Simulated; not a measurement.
Consider the formal hydrolysis of a Ge–N bond: `[CH3][GeH]([F])[N]=C=O` + H₂O → `[CH3][GeH]([OH])[F]` + `N=C=O`.

Calculated with an electronic-structure code (gas phase, PBE0-D4/def2-TZVP geometries, no zero-point term in ΔE). CCSD(T)/CBS is the MP2 limit (def2-TZVPP, def2-QZVPP) plus CCSD(T) − MP2 in def2-TZVPP, frozen cores. This one scheme is used for every species. Functionals use def2-TZVPP. For Ge outer-core shells are correlated without core-valence functions, which leaves a few kJ/mol of doubt a bond. Scalar relativity is left out up to krypton. Each species was taken in one conformer, which may not be the lowest.

```
          level  ΔE (kJ/mol)  difference from CCSD(T)/CBS
    LDA (SPW92)          2.7                        -11.7
         PBE-D4          6.0                         -8.4
      revPBE-D4          8.0                         -6.4
         B2PLYP          8.6                         -5.8
           PBE0          9.1                         -5.3
        r2SCAN0          9.7                         -4.7
 MP2/def2-TZVPP         16.3                          1.9
CCSD/def2-TZVPP         14.4                          0.0
 MP2/def2-QZVPP         16.7                          2.3
 CCSD/CBS(def2)         15.0                          0.6
    CCSD(T)/CBS         14.4                            0
```

Largest T1 diagnostic among the species: 0.018.

Leaving LDA and LC-ωPBE aside and taking each functional with its dispersion term where it has one, the values, not all of them listed here, spread over 9.1 kJ/mol, from BLYP-D4 to BHLYP-D4. The D4 term adds +4.3 kJ/mol with B3LYP and +2.6 kJ/mol with PBE0; it sums over pairs of atoms, weighted by their polarisabilities, and B3LYP, whose exchange is more repulsive, gets the larger term.

B3LYP here is the variant with VWN-RPA as its local correlation; programs differ in this.

CCSD(T)/CBS has its own doubt, a few kJ/mol and more with outer-core shells, so smaller differences from it don't rank the levels.

Wall-clock times of runs on species here (3 to 10 atoms): BLYP-D4/def2-TZVPP single point (4 runs), 0.2 to 2.1 s each on 2 to 4 threads; PBE-D4/def2-TZVPP single point (4 runs), 0.25 to 2.5 s each on 2 to 4 threads; BHLYP-D4/def2-TZVPP single point (4 runs), 0.25 to 3.8 s each on 2 to 4 threads; CCSD(T)/def2-QZVPP single point (2 runs), 1.4 to 28 s each on 2 threads; MP2/def2-QZVPP single point (2 runs), 16 to 29 s each on 4 threads; CCSD(T)/def2-TZVPP single point (4 runs), 0.3 s to 6.2 min each on 2 to 4 threads. They ran on Arm Neoverse V1 or Arm Neoverse V2 (where recorded). Some hosts were shared, and the program was a development build.
